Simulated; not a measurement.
A set of 12 reactions (hydrogenolysis), with CCSD(T)/CBS values in kJ/mol:

| reaction | ΔE |
| --- | --- |
| `C=CCCCCCC` + H₂ → `C=CCCCC` + `CC` | -60.1 |
| `ClC1O[SiH2]O1` + H₂ → `C1O[SiH2]O1` + HCl | -59.8 |
| `[CH3][AlH][SiH3]` + H₂ → `[CH3][AlH2]` + SiH₄ | -13.4 |
| `CO[SiH2]C#N` + H₂ → `N#C[SiH3]` + CH₃OH | 77.3 |
| `CC[Si]OC` + H₂ → `CO[Si]C` + CH₄ | -81.6 |
| `O[SiH2][SiH2]CCl` + H₂ → `[SiH3][SiH2]CCl` + H₂O | 54.5 |
| `[CH3][SnH2][SeH]` + H₂ → `[SeH][SnH3]` + CH₄ | -31.5 |
| `CCC(C)(CC)CC` + H₂ → `CCC(C)(C)CC` + CH₄ | -71.5 |
| `N/C=C/CBr` + H₂ → `C=CCBr` + NH₃ | -65.4 |
| `CO[Si](N)(F)Cl` + H₂ → `CO[SiH](N)F` + HCl | 89.0 |
| `C/C=C(\O)C=O` + H₂ → `C/C=C/O` + `C=O` | -14.2 |
| `[BH2][SnH]([CH3])[SiH3]` + H₂ → `[CH3][SnH2][SiH3]` + BH₃ | -20.9 |

Calculated with an electronic-structure code (gas phase, PBE0-D4/def2-TZVP geometries, no zero-point term in ΔE). CBS: MP2 limit from def2 TZ/QZ plus the TZ coupled-cluster correction, frozen cores. This one scheme is used for every species. Double bonds are as drawn, so ΔE can hold a change between cis and trans. DFT in def2-TZVPP. B3LYP here is the variant with VWN-RPA as its local correlation; programs differ in this. def2 core potentials past Kr. For Br, Se, Sn outer-core shells are correlated without core-valence functions, which leaves a few kJ/mol of doubt a bond. Scalar relativity is left out up to krypton. One conformer a species, not always the lowest.

Give the mean, mean absolute and largest difference (level minus CCSD(T)/CBS, kJ/mol) for: PBE0-D4, ωB97X-V, B2PLYP, PBE, r2SCAN, PBE0, B3LYP, CCSD(T)/def2-TZVPP, HF/def2-QZVPP, MP2/def2-QZVPP, SCS-MP2/def2-QZVPP, HF/CBS(def2), MP2/CBS(def2), CCSD/CBS(def2). (Best estimate.)

Computed: 
```tsv
level	mean	mean absolute	largest
PBE0-D4	0.4	5.8	16.0
ωB97X-V	-1.6	3.9	-10.1
B2PLYP	-5.0	6.3	-11.0
PBE	-0.7	9.7	20.9
r2SCAN	2.6	7.2	19.4
PBE0	-4.6	8.0	-14.1
B3LYP	-9.2	10.6	-18.2
CCSD(T)/def2-TZVPP	-2.2	2.2	-5.3
HF/def2-QZVPP	-22.0	22.0	-35.5
MP2/def2-QZVPP	4.3	4.8	7.5
SCS-MP2/def2-QZVPP	-1.3	2.8	-9.5
HF/CBS(def2)	-22.0	22.0	-35.5
MP2/CBS(def2)	5.2	5.5	8.9
CCSD/CBS(def2)	-4.8	4.8	-8.2
```

The largest T1 diagnostic in the set is 0.015, for `C=O` (customary mark 0.02).

CCSD(T)/CBS is a level of theory with its own doubt, and the functionals carry their triple-zeta basis error, so these figures describe this set and don't rank the functionals.

Wall times of runs on species here (2 to 26 atoms): PBE0-D4/def2-TZVPP single point (34 runs), 0.05 to 11 s each on 2 to 6 threads, plus one NVIDIA H100 GPU for 4 of the runs; CCSD(T)/def2-QZVPP single point (12 runs), 0.15 s to 6.2 min each on 2 to 4 threads; MP2/def2-QZVPP single point (22 runs), 7 to 35 s each on 2 to 6 threads, plus one NVIDIA H100 GPU for 4 of the runs; PBE0-D4/def2-TZVP vibrational analysis (27 runs), 0.15 s to 3.2 min each on 2 to 4 threads. They ran on various AMD EPYC, Arm Neoverse and Intel Xeon processors (where recorded). Some hosts and some GPUs were shared, and the program was a development build.
